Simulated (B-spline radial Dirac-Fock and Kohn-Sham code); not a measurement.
## Relativistic shifts of the levels of Rn¹⁸⁺

System: radon as Rn¹⁸⁺, configuration [Xe] 4f14.

Both columns are ΔSCF binding energies of the configuration average from a B-spline atomic structure program: non-relativistic Hartree-Fock with a point nucleus, and Dirac-Fock with a finite nucleus and the Coulomb interaction alone, averaged over the two j levels with weights 2j+1.

| shell | Hartree-Fock (eV) | Dirac-Fock (eV) | shift (eV) | shift (%) |
| --- | --- | --- | --- | --- |
| 1s | 88216.4 | 99384.9 | +11168.46 | +12.66 |
| 2s | 15498.8 | 18542.4 | +3043.61 | +19.64 |
| 2p | 14944.9 | 15984.0 | +1039.05 | +6.95 |
| 3s | 4126.3 | 4901.2 | +774.92 | +18.78 |
| 3p | 3860.4 | 4156.5 | +296.10 | +7.67 |
| 3d | 3369.4 | 3345.2 | -24.23 | -0.72 |
| 4s | 1289.3 | 1494.6 | +205.35 | +15.93 |
| 4p | 1168.5 | 1243.4 | +74.90 | +6.41 |
| 4d | 945.3 | 937.4 | -7.88 | -0.83 |
| 4f | 640.4 | 615.6 | -24.84 | -3.88 |
| 5s | 522.6 | 576.0 | +53.38 | +10.21 |
| 5p | 470.1 | 488.2 | +18.12 | +3.85 |

Relativity binds 1s, 2s, 2p, 3s, 3p, 4s, 4p, 5s, 5p more strongly, among those listed most of all 2s in relative terms, and 3d, 4d, 4f more weakly, because the contracted s and p shells screen the nucleus better.

Values without a named source are computed, but for edge energies of neutral atoms, which are taken from tables.
